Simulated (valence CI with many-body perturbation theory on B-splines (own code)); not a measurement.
## Level structure of Ac XVIII

Computed by relativistic CI+MBPT: four valence electrons over a frozen Dirac-Fock core [Xe] 4f14, radial functions for each j: 9 s, 9 p, 10 d, 8 f, 5 g, 3 h, 1 i, with the one-electron correlation potential Σ1, the two-electron term Σ2, the three-electron term Σ3, Breit, model QED; selected CI, second order for the rest (own B-spline code, finite nucleus).

No measured spectrum was set against this ion. As an estimate, terms of the open shell hold to 2 to 4 % of their energy, and close levels can change places. The list stops below the first excitations out of the core. Only levels of the ground parity were solved; by the run's estimate the other parity begins above the list, which can be wrong where configurations are misplaced.

Levels 1 to 34 of 34, with energies above the lowest level, (5d3/2^4) J=0. "Leading %" is the weight of the configuration and term that name the level; weights of strongly mixed levels are sums over their largest components and can fall short. In the jj column 3d3/2^4 stands for four electrons in 3d with j = 3/2. Lifetimes count E1, E2, E3, M1 and M2 decay at the calculated energies, and are blank where another channel may lead or the interval is too uncertain; long ones can be off by a factor of two.

| No. | Configuration | Term | J | E (eV) | Leading % | Second component | Leading jj | Lifetime |
| --- | --- | --- | --- | --- | --- | --- | --- | --- |
| 1 | 5d⁴ | ³P | 0 | 0.000 | 56 | 32 % 5d⁴ ⁵D | 5d3/2^4 (96 %) |  |
| 2 | 5d⁴ | ⁵D | 1 | 5.900 | 65 | 35 % 5d⁴ ³P | 5d3/2^3 5d5/2 (97 %) | 336 μs |
| 3 | 5d⁴ | ⁵D | 2 | 8.347 | 53 | 13 % 5d⁴ ³D | 5d3/2^3 5d5/2 (82 %) | 5.19 ms |
| 4 | 5d⁴ | ³F | 4 | 8.473 | 29 | 23 % 5d⁴ ³H | 5d3/2^3 5d5/2 (96 %) |  |
| 5 | 5d⁴ | ⁵D | 3 | 9.149 | 31 | 27 % 5d⁴ ³F | 5d3/2^3 5d5/2 (86 %) | 150 ms |
| 6 | 5d⁴ | ⁵D | 0 | 13.735 | 62 | 20 % 5d⁴ ¹S | 5d3/2^2 5d5/2^2 (95 %) | 98.6 μs |
| 7 | 5d⁴ | ⁵D | 2 | 14.198 | 36 | 24 % 5d⁴ ³F | 5d3/2^2 5d5/2^2 (85 %) | 162 μs |
| 8 | 5d⁴ | ⁵D | 4 | 14.310 | 40 | 40 % 5d⁴ ³H | 5d3/2^2 5d5/2^2 (95 %) | 320 μs |
| 9 | 5d⁴ | ⁵D | 3 | 14.596 | 45 | 40 % 5d⁴ ³G | 5d3/2^2 5d5/2^2 (85 %) | 302 μs |
| 10 | 5d⁴ | ³H | 5 | 15.585 | 68 | 31 % 5d⁴ ³G | 5d3/2^2 5d5/2^2 (99 %) | 560 μs |
| 11 | 5d⁴ | ³P | 1 | 16.121 | 47 | 35 % 5d⁴ ³D | 5d3/2^2 5d5/2^2 (92 %) | 233 μs |
| 12 | 5d⁴ | ³H | 6 | 16.303 | 51 | 48 % 5d⁴ ¹I | 5d3/2^2 5d5/2^2 (98 %) | 424 ms |
| 13 | 5d⁴ | ³F | 3 | 17.094 | 44 | 28 % 5d⁴ ³D | 5d3/2^2 5d5/2^2 (94 %) | 377 μs |
| 14 | 5d⁴ | ³G | 4 | 17.139 | 58 | 36 % 5d⁴ ¹G | 5d3/2^2 5d5/2^2 (97 %) | 1.22 ms |
| 15 | 5d⁴ | ³D | 2 | 17.312 | 34 | 31 % 5d⁴ ³F | 5d3/2^2 5d5/2^2 (95 %) | 896 μs |
| 16 | 5d⁴ | ³F | 2 | 19.733 | 45 | 30 % 5d⁴ ³P | 5d3/2^2 5d5/2^2 (92 %) | 155 μs |
| 17 | 5d⁴ | ³F | 4 | 20.280 | 61 | 17 % 5d⁴ ⁵D | 5d3/2^2 5d5/2^2 (78 %) | 375 μs |
| 18 | 5d⁴ | ³P | 2 | 22.526 | 42 | 30 % 5d⁴ ¹D | 5d3/2^2 5d5/2^2 (85 %) | 1.30 ms |
| 19 | 5d⁴ | ³F | 3 | 22.547 | 46 | 22 % 5d⁴ ⁵D | 5d3/2 5d5/2^3 (94 %) | 102 μs |
| 20 | 5d⁴ | ¹G | 4 | 22.617 | 31 | 21 % 5d⁴ ³F | 5d3/2 5d5/2^3 (76 %) | 127 μs |
| 21 | 5d⁴ | ³D | 1 | 23.501 | 58 | 25 % 5d⁴ ³P | 5d3/2 5d5/2^3 (94 %) | 77.1 μs |
| 22 | 5d⁴ | ³G | 5 | 23.680 | 68 | 31 % 5d⁴ ³H | 5d3/2 5d5/2^3 (99 %) | 215 μs |
| 23 | 5d⁴ | ¹I | 6 | 23.969 | 51 | 48 % 5d⁴ ³H | 5d3/2 5d5/2^3 (98 %) | 239 μs |
| 24 | 5d⁴ | ³P | 0 | 24.441 | 61 | 38 % 5d⁴ ¹S | 5d3/2 5d5/2^3 (53 %) | 196 μs |
| 25 | 5d⁴ | ³F | 2 | 25.247 | 51 | 38 % 5d⁴ ³P | 5d3/2 5d5/2^3 (87 %) | 114 μs |
| 26 | 5d⁴ | ¹F | 3 | 25.639 | 37 | 35 % 5d⁴ ³D | 5d3/2 5d5/2^3 (96 %) | 160 μs |
| 27 | 5d⁴ | ¹S | 0 | 27.802 | 72 | 24 % 5d⁴ ³P | 5d3/2^2 5d5/2^2 (45 %) | 250 μs |
| 28 | 5d⁴ | ³P | 1 | 28.203 | 91 | 6 % 5d⁴ ³D | 5d3/2 5d5/2^3 (97 %) | 124 μs |
| 29 | 5d⁴ | ³F | 3 | 28.226 | 66 | 30 % 5d⁴ ¹F | 5d3/2 5d5/2^3 (99 %) | 195 μs |
| 30 | 5d⁴ | ¹G | 4 | 28.649 | 72 | 20 % 5d⁴ ³F | 5d3/2 5d5/2^3 (93 %) | 135 μs |
| 31 | 5d⁴ | ¹D | 2 | 29.201 | 64 | 26 % 5d⁴ ³P | 5d3/2 5d5/2^3 (74 %) | 161 μs |
| 32 | 5d⁴ | ³F | 4 | 32.033 | 49 | 22 % 5d⁴ ¹G | 5d5/2^4 (94 %) | 70.4 μs |
| 33 | 5d⁴ | ¹D | 2 | 34.209 | 45 | 22 % 5d⁴ ³D | 5d5/2^4 (81 %) | 68.5 μs |
| 34 | 5d⁴ | ¹S | 0 | 39.273 | 57 | 41 % 5d⁴ ³P | 5d5/2^4 (82 %) | 47.7 μs |

The ionisation energy to 5d³ ⁴F3/2 of the next ion comes out as 391.01 eV (NIST: 390 ± 3 eV (theoretical)). All 34 levels together are meant to be complete up to 68.629 eV.

Time and hardware: the calculation behind this needed 4.2 min of wall time on one thread of Intel Xeon Platinum 8259CL (Skylake/Cascade Lake). The host was shared with other jobs.
